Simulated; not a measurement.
All-electron atom: Hf50+ in [Ne] 3s1.75 3p6 3d4 4d0.25 (fractional occupations, a model configuration).

Calculated with a radial shooting solver on a logarithmic mesh with Libxc functionals: Dirac Kohn-Sham, XLYP, spin-unpolarised, spherical densities, finite nucleus; open shells fill j = l - 1/2 first; Fermi nuclear charge, rms radius 5.347 fm.

Energy parts (hartree):
total: -12859.6268
kinetic: 14606.2980
electron-nucleus: -29149.1942
Hartree: 1879.4464
exchange-correlation: -196.1770

Orbitals (lengths in bohr, moments of r in powers of bohr; <r^-3> diverges for s and p1/2; r(max) is where P^2 peaks; r(90%) holds 90 % of the orbital's charge):
orbital  occ.  eigenvalue (hartree)  r(90%)   r(max)  <r^-3>  <1/r>
1s1/2       2             -2512.368  0.0345  0.01190       -  83.79
2s1/2       2             -523.2775   0.124  0.06808       -  20.43
2p1/2       2             -505.8622   0.109  0.05077       -  20.38
2p3/2       4             -461.5532   0.119  0.05733   15030  17.33
3s1/2    1.75             -194.5704   0.289   0.1866       -  7.927
3p1/2       2             -187.5412   0.279   0.1741       -  7.849
3p3/2       4             -176.7636   0.296   0.1864    3842  7.049
3d3/2       4             -166.0461   0.264   0.1443   675.0  6.924
3d5/2       0             -163.5728   0.269   0.1477   580.8  6.733
4s1/2       0             -99.67119   0.538   0.3816       -  4.034
4p1/2       0             -96.63091   0.534   0.3741       -  3.986
4p3/2       0             -92.69481   0.556   0.3924    1433  3.690
4d3/2    0.25             -88.22190   0.538   0.3676   254.8  3.610
4d5/2       0             -87.30250   0.544   0.3727   216.9  3.539
4f5/2       0             -82.91367   0.487   0.2933   63.47  3.413
4f7/2       0             -82.59065   0.489   0.2953   61.30  3.386
5d3/2       0             -55.38810   0.886   0.6643   123.8  2.224
5d5/2       0             -54.94338   0.893   0.6709   105.1  2.190

The highest occupied level is 4d3/2 at -2400.6 eV. The configuration is held as typed, so some empty levels lie below it. Summed over all electrons, <r^2> = 0.5721 bohr^2, which gives a Langevin (diamagnetic) susceptibility term of -0.453 x 10^-6 cm^3/mol.

Run time: the run behind this needed 0.1 s of wall time on one thread (processor not recorded).
